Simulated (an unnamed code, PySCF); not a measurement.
Reaction R1 → P1, each structure at its B3LYP-D3(BJ)/def2-TZVP stationary point, reached from a drawn start; harmonic modes at that level show minima.
R1, BClH6OSi (SMILES BO.[SiH3]Cl) (charge 0, multiplicity 1, Z-matrix in Å and degrees):
```
Si
H 1 1.4728
H 1 1.4733 2 111.46
H 1 1.4748 2 111.12 3 -124.43
Cl 1 2.0825 2 108.09 4 -117.20
H 5 2.4092 1 98.43 2 -86.19
O 6 0.9679 5 162.78 1 22.39
B 7 1.3461 6 113.70 5 16.48
H 8 1.1926 7 117.47 6 179.94
H 8 1.1998 9 121.89 7 -179.80
```
P1, BClH6OSi (SMILES BCl.O[SiH3]) (charge 0, multiplicity 1, Z-matrix in Å and degrees):
```
Si
O 1 1.6267
H 2 0.9659 1 116.08
H 1 1.4720 2 107.67 3 170.74
H 1 1.4724 4 113.95 2 -129.96
H 1 1.5385 4 103.64 5 -111.42
B 6 1.4855 1 131.73 4 -156.55
H 7 1.1878 6 96.82 1 96.92
H 7 1.1880 8 122.03 6 -97.87
Cl 7 1.8254 8 115.15 6 114.37
```

P less R. No zero-point or thermal terms. One arrangement of each flexible species, with no search for the lowest. No counterpoise correction.

Correlated levels freeze the cores. CBS: X⁻³ extrapolation of the correlation energy, Hartree–Fock from the larger set.

Codes used: the unnamed code with Gaussian orbitals; PySCF for the D3/D4 terms. All values are computed, each at the level named.

The comparison value is 11.87 kcal/mol (MP2/CBS(aug-cc-pV(T+d)Z, aug-cc-pV(Q+d)Z) + ΔCCSD(T)/aug-cc-pV(T+d)Z). It is a level with limits of its own, not the exact answer.

**Question.** Order these levels by how close they come to the comparison value for the reaction energy, closest first: HF/aug-cc-pV(D+d)Z, PBE-D3(BJ)/def2-TZVPPD, HF/aug-cc-pV(T+d)Z, revPBE-D3(BJ)/def2-TZVPPD, B3LYP-D3(BJ)/def2-TZVPPD. Give each level's value less the comparison value.

**Answer.** B3LYP-D3(BJ)/def2-TZVPPD (0.47 kcal/mol), revPBE-D3(BJ)/def2-TZVPPD (-1.98 kcal/mol), PBE-D3(BJ)/def2-TZVPPD (-2.68 kcal/mol), HF/aug-cc-pV(T+d)Z (8.31 kcal/mol), HF/aug-cc-pV(D+d)Z (8.62 kcal/mol)
